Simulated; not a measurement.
Values are calculated unless marked as measured or tabulated.
All-electron atom: Cf44+ in [Kr] 4d9.5 4f8.5 (fractional occupations, a model configuration).

Level of theory: Dirac Kohn-Sham, HCTH/407, spin-unpolarised, spherical densities, point nucleus; open shells are shared between the two j in proportion to 2j + 1 (a radial shooting solver on a logarithmic mesh with Libxc functionals).

Energy parts (hartree):
part                       energy
total                 -31951.6756
kinetic                41078.1070
electron-nucleus      -80444.2587
Hartree                 7891.7428
exchange-correlation    -477.2667

Orbitals (lengths in bohr, moments of r in powers of bohr; r(max) is where P^2 peaks):
| orbital | occ. | eigenvalue (hartree) | r(max) | <r> |
|---|---|---|---|---|
| 1s1/2 | 2 | -5044.433 | 0.007185 | 0.01237 |
| 2s1/2 | 2 | -1020.121 | 0.04389 | 0.05105 |
| 2p1/2 | 2 | -987.7760 | 0.03073 | 0.04097 |
| 2p3/2 | 4 | -793.8669 | 0.04048 | 0.05205 |
| 3s1/2 | 2 | -311.1349 | 0.1242 | 0.1329 |
| 3p1/2 | 2 | -296.5992 | 0.1145 | 0.1244 |
| 3p3/2 | 4 | -250.7425 | 0.1336 | 0.1439 |
| 3d3/2 | 4 | -228.6430 | 0.1021 | 0.1235 |
| 3d5/2 | 6 | -219.6666 | 0.1070 | 0.1292 |
| 4s1/2 | 2 | -126.0166 | 0.2713 | 0.2796 |
| 4p1/2 | 2 | -119.3733 | 0.2662 | 0.2758 |
| 4p3/2 | 4 | -105.9018 | 0.2999 | 0.3087 |
| 4d3/2 | 3.8 | -95.68039 | 0.2846 | 0.2987 |
| 4d5/2 | 5.7 | -93.13736 | 0.2936 | 0.3077 |
| 4f5/2 | 3.64286 | -80.13694 | 0.2400 | 0.2826 |
| 4f7/2 | 4.85714 | -79.38005 | 0.2437 | 0.2866 |
| 5s1/2 | 0 | -66.47992 | 0.5119 | 0.5075 |
| 5p1/2 | 0 | -63.41489 | 0.5156 | 0.5116 |
| 5p3/2 | 0 | -58.31576 | 0.5667 | 0.5573 |

The highest occupied level is 4f7/2 at -2160.0 eV. Summed over all electrons, <r^2> = 2.961 bohr^2, which gives a Langevin (diamagnetic) susceptibility term of -2.35 x 10^-6 cm^3/mol.

The run behind this needed 0.18 s (wall time) on one thread (processor not recorded).
